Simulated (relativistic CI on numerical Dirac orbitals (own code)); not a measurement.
Energy levels of Lr24+

Computed by Dirac-Coulomb-Breit CI, KLI orbitals optimised for each configuration, QED by a radiative potential, unscaled Slater integrals (own radial code, finite nucleus).

Configurations in the expansion (outside the closed core [Kr] 4d10 4f14): 5s2 5p6 5d10 5f, 5s2 5p6 5d10 6s, 5s2 5p6 5d10 6p, 5s2 5p6 5d10 5g, 5s2 5p6 5d9 5f2, 5s2 5p6 5d10 6d, 5s2 5p6 5d9 5f 6s, 5s2 5p6 5d9 5f 5g, 5s2 5p6 5d10 7s, 5s2 5p6 5d10 6f, 5s2 5p5 5d10 5f2, 5s2 5p6 5d9 5f 6p, 5s2 5p6 5d10 7p, 5s2 5p6 5d10 7d, 5s2 5p6 5d10 6g, 5s2 5p5 5d10 5f 5g, 5s2 5p6 5d10 8s, 5s 5p6 5d10 5f2, 5s2 5p6 5d10 8p, 5s2 5p5 5d10 5f 6s. Double excitations out of closed p, d and f shells are left out; levels of such configurations are missing from the list, as are those of other unlisted configurations, and high levels can miss mixing partners.

The lowest level is 5s2 5p6 5d10 6s 2S_1/2, with 99 % of that term; Hund's rules for 5s2 5p6 5d10 6s give 2S with J = 1/2, in agreement.

```tsv
No.	Configuration	Term	J	E (eV)	%	Next component (%)	Lifetime (s)	jj configuration (%)
1	5s2 5p6 5d10 6s	2S	1/2	0.000	99	1 5s2 5p6 5d9 5f 6p 2S		6s (99)
2	5s2 5p6 5d10 5f	2F°	5/2	4.760	100			5f5/2 (100)
3	5s2 5p6 5d10 5f	2F°	7/2	9.191	100		1.90e-03	5f7/2 (100)
4	5s2 5p6 5d10 6p	2P°	1/2	39.406	99	1 5s2 5p6 5d9 5f 6s 2P°	8.23e-11	6p1/2 (99)
5	5s2 5p6 5d10 6p	2P°	3/2	84.909	99	1 5s2 5p6 5d9 5f 6s 2P°	8.54e-12	6p3/2 (99)
6	5s2 5p6 5d10 6d	2D	3/2	142.658	99	1 5s2 5p6 5d9 5f 6p 2D	2.10e-12	6d3/2 (99)
7	5s2 5p6 5d10 6d	2D	5/2	150.688	99	1 5s2 5p6 5d9 5f 6p 2D	2.98e-12	6d5/2 (99)
8	5s2 5p6 5d9 5f 6s	4P°	1/2	155.956	91	7 2P°	9.70e-09	5d5/2^5 5f5/2 6s (98)
9	5s2 5p6 5d9 5f 6s	4P°	3/2	157.856	74	17 4D°	1.93e-09	5d5/2^5 5f5/2 6s (87)
10	5s2 5p6 5d9 5f 6s	2P°	1/2	159.435	74	23 4D°	1.58e-08	5d5/2^5 5f5/2 6s (94)
11	5s2 5p6 5d9 5f2	4F	3/2	160.278	90	7 2D	3.85e-09	5d5/2^5 5f5/2^2 (86)
12	5s2 5p6 5d9 5f2	4F	5/2	160.394	49	23 4G	5.97e-09	5d5/2^5 5f5/2^2 (92)
13	5s2 5p6 5d9 5f 6s	4D°	5/2	160.921	47	31 4P°	1.14e-06	5d5/2^5 5f5/2 6s (84)
14	5s2 5p6 5d9 5f 6s	4H°	11/2	161.118	55	40 2H°	3.80e-06	5d5/2^5 5f5/2 6s (95)
15	5s2 5p6 5d10 5g	2G	7/2	161.527	29	22 5s2 5p6 5d9 5f2 2G	1.08e-10	5d5/2^5 5f5/2^2 (52)
16	5s2 5p6 5d9 5f 6s	2H°	9/2	161.541	50	43 4H°	9.20e-08	5d5/2^5 5f5/2 6s (99)
17	5s2 5p6 5d9 5f 6s	2D°	3/2	162.166	30	26 4F°	2.11e-09	5d5/2^5 5f5/2 6s (96)
18	5s2 5p6 5d10 5g	2G	7/2	162.570	35	24 5s2 5p6 5d9 5f2 4F	8.43e-11	5g7/2 (35)
19	5s2 5p6 5d9 5f 6s	4F°	7/2	162.838	50	21 4D°	1.17e-05	5d5/2^5 5f5/2 6s (91)
20	5s2 5p6 5d10 5g	2G	9/2	162.936	51	30 5s2 5p6 5d9 5f2 2G	2.26e-11	5g9/2 (51)
21	5s2 5p6 5d9 5f 6s	4H°	13/2	163.598	100		7.30e-03	5d5/2^5 5f7/2 6s (100)
22	5s2 5p6 5d9 5f2	2K	13/2	163.657	43	37 4K	4.79e+01	5d5/2^5 5f5/2^2 (98)
23	5s2 5p6 5d9 5f 6s	4F°	5/2	163.876	35	22 2D°	8.56e-08	5d5/2^5 5f5/2 6s (77)
24	5s2 5p6 5d9 5f 6s	4G°	9/2	163.886	38	23 2G°	2.11e-07	5d5/2^5 5f5/2 6s (94)
25	5s2 5p6 5d9 5f2	4D	5/2	164.089	25	24 4F	1.17e-09	5d5/2^5 5f5/2^2 (87)
26	5s2 5p6 5d9 5f 6s	2G°	7/2	164.465	46	17 4G°	6.89e-08	5d5/2^5 5f5/2 6s (94)
27	5s2 5p6 5d9 5f2	4G	9/2	164.600	31	31 4H	9.16e-11	5d5/2^5 5f5/2^2 (44)
28	5s2 5p6 5d9 5f2	4D	7/2	164.763	37	24 4F	2.95e-10	5d5/2^5 5f5/2 5f7/2 (72)
29	5s2 5p6 5d9 5f2	4I	11/2	165.305	33	21 2H	1.57e-04	5d5/2^5 5f5/2^2 (94)
30	5s2 5p6 5d9 5f 6s	2D°	5/2	165.508	51	30 2F°	1.14e-07	5d5/2^5 5f7/2 6s (64)
31	5s2 5p6 5d9 5f2	4D	3/2	165.533	46	20 4F	6.36e-10	5d5/2^5 5f5/2^2 (78)
32	5s2 5p6 5d9 5f 6s	2D°	3/2	165.605	51	30 2P°	7.69e-09	5d5/2^5 5f7/2 6s (95)
33	5s2 5p6 5d9 5f 6s	2H°	11/2	165.899	83	17 4H°	7.66e-08	5d5/2^5 5f7/2 6s (96)
34	5s2 5p6 5d9 5f2	4F	9/2	166.009	51	13 5s2 5p6 5d10 5g 2G	1.09e-10	5d5/2^5 5f5/2 5f7/2 (46)
35	5s2 5p6 5d9 5f2	4G	7/2	166.059	42	24 4F	2.91e-08	5d5/2^5 5f5/2^2 (73)
36	5s2 5p6 5d9 5f2	2F	5/2	166.452	39	33 4F	2.64e-10	5d5/2^5 5f5/2 5f7/2 (83)
37	5s2 5p6 5d9 5f2	4K	15/2	166.548	73	21 2K	3.15e-03	5d5/2^5 5f5/2 5f7/2 (99)
38	5s2 5p6 5d9 5f2	4P	1/2	166.774	53	36 4D	2.97e-08	5d5/2^5 5f5/2^2 (74)
39	5s2 5p6 5d9 5f2	2G	7/2	167.150	36	27 4D	7.91e-09	5d5/2^5 5f5/2 5f7/2 (88)
40	5s2 5p6 5d9 5f2	4G	11/2	167.246	43	43 4H	1.98e-04	5d5/2^5 5f5/2 5f7/2 (92)
41	5s2 5p6 5d9 5f 6s	4F°	9/2	167.291	58	37 2G°	2.89e-07	5d5/2^5 5f7/2 6s (95)
42	5s2 5p6 5d9 5f2	4G	9/2	167.909	29	28 4H	1.02e-08	5d5/2^5 5f5/2^2 (77)
43	5s2 5p6 5d9 5f2	4H	13/2	167.958	51	27 2I	3.40e-04	5d5/2^5 5f5/2 5f7/2 (93)
44	5s2 5p6 5d9 5f2	4K	17/2	168.158	65	35 2L	2.83e-02	5d5/2^5 5f5/2 5f7/2 (73)
45	5s2 5p6 5d9 5f 6s	4G°	11/2	168.304	81	19 2H°	3.80e-07	5d5/2^5 5f7/2 6s (100)
46	5s2 5p6 5d9 5f2	2F	5/2	168.516	32	31 4D	1.24e-09	5d5/2^5 5f5/2 5f7/2 (90)
47	5s2 5p6 5d9 5f 6s	2F°	7/2	168.724	54	27 2G°	6.99e-08	5d5/2^5 5f7/2 6s (99)
48	5s2 5p6 5d9 5f2	2H	9/2	169.013	45	31 2G	2.24e-08	5d5/2^5 5f5/2 5f7/2 (90)
49	5s2 5p6 5d9 5f2	4G	9/2	169.637	33	29 2H	5.76e-09	5d5/2^5 5f5/2 5f7/2 (81)
50	5s2 5p6 5d9 5f 6s	2F°	7/2	169.648	48	37 4D°	2.36e-07	5d5/2^5 5f7/2 6s (86)
51	5s2 5p6 5d9 5f2	4I	13/2	169.670	44	27 2K	4.84e-05	5d5/2^5 5f5/2 5f7/2 (99)
52	5s2 5p6 5d9 5f2	2D	3/2	169.696	67	13 4P	3.84e-09	5d5/2^5 5f5/2 5f7/2 (83)
53	5s2 5p6 5d9 5f2	2H	11/2	169.702	27	24 2I	5.34e-04	5d5/2^5 5f5/2 5f7/2 (95)
54	5s2 5p6 5d9 5f2	2F	7/2	170.018	33	31 2G	8.94e-10	5d5/2^5 5f5/2 5f7/2 (61)
55	5s2 5p6 5d9 5f2	4D	1/2	170.033	37	33 2P	4.53e-08	5d5/2^5 5f5/2 5f7/2 (89)
56	5s2 5p6 5d9 5f 6s	2G°	9/2	170.117	63	19 2H°	7.96e-08	5d5/2^5 5f7/2 6s (97)
57	5s2 5p6 5d9 5f 6s	2F°	5/2	170.369	41	36 2D°	7.95e-08	5d5/2^5 5f7/2 6s (95)
58	5s2 5p6 5d9 5f2	4D	5/2	170.931	36	21 4F	1.02e-10	5d5/2^5 5f5/2^2 (52)
59	5s2 5p6 5d9 5f2	2D	3/2	171.401	36	32 4P	1.88e-10	5d5/2^5 5f5/2 5f7/2 (86)
60	5s2 5p6 5d9 5f2	2L	17/2	171.433	65	35 4K	1.59e-03	5d5/2^5 5f7/2^2 (73)
61	5s2 5p6 5d9 5f2	4H	11/2	171.657	47	32 4G	9.12e-06	5d5/2^5 5f5/2 5f7/2 (83)
62	5s2 5p6 5d9 5f2	2F	7/2	171.839	63	11 4D	2.82e-09	5d5/2^5 5f7/2^2 (68)
63	5s2 5p6 5d9 5f2	2I	13/2	172.246	56	38 4H	1.05e-05	5d5/2^5 5f7/2^2 (82)
64	5s2 5p6 5d9 5f2	2G	9/2	172.249	41	34 2H	2.11e-10	5d5/2^5 5f5/2 5f7/2 (89)
65	5s2 5p6 5d9 5f2	4I	15/2	172.393	71	26 2K	5.21e-04	5d5/2^5 5f7/2^2 (58)
66	5s2 5p6 5d9 5f 6s	4D°	1/2	172.928	72	22 2P°	4.64e-12	5d5/2^5 5f7/2 6s (53)
67	5s2 5p6 5d9 5f2	2G	7/2	172.980	32	26 4D	9.52e-10	5d5/2^5 5f5/2 5f7/2 (83)
68	5s2 5p6 5d9 5f2	2D	5/2	173.258	38	26 2F	1.63e-10	5d5/2^5 5f7/2^2 (43)
69	5s2 5p6 5d9 5f2	2H	11/2	173.425	56	28 4G	2.08e-05	5d5/2^5 5f7/2^2 (92)
70	5s2 5p6 5d9 5f 6s	4D°	3/2	173.624	41	37 2D°	4.68e-12	5d5/2^5 5f7/2 6s (49)
```

Energies count from the lowest computed level; ° marks odd parity; lifetimes are radiative, by E1, M1, E2, M2, E3 decay to levels of this space only; some are left blank where a channel outside the calculation adds to the decay or the decay crosses a small, uncertain gap. Filled j subshells are mostly left out of the jj labels.

The mean weight of the leading LS term, summed over parents, in these 70 levels is 55 %, and that of the leading jj configuration (from the same eigenvectors) 83 %, so jj coupling describes them better and the LS labels are nominal.

At this charge transitions that keep the count of f electrons are usually good to a few per cent. Terms inside the open d or f shell come out 10 to 20 % too wide with unscaled integrals. Levels that differ in their count of f electrons can be misplaced by several ten thousand cm⁻¹, since the correlation energy of f electrons is missing or only estimated; rates across such gaps can be off by orders of magnitude. The computed lowest level isn't the tabulated ground level, which NIST ASD gives as 5f 2F°5/2; for such ions that label comes from theory and may be the wrong one.

LS names give the leading component of a level, which can be under half, so a name can repeat, a term be missing and a line seem to break the LS rules.

Timing: the run behind this took 2.8 s on one thread of Intel Xeon Platinum 8488C (Sapphire Rapids). The host was shared with other jobs, which can slow a run.
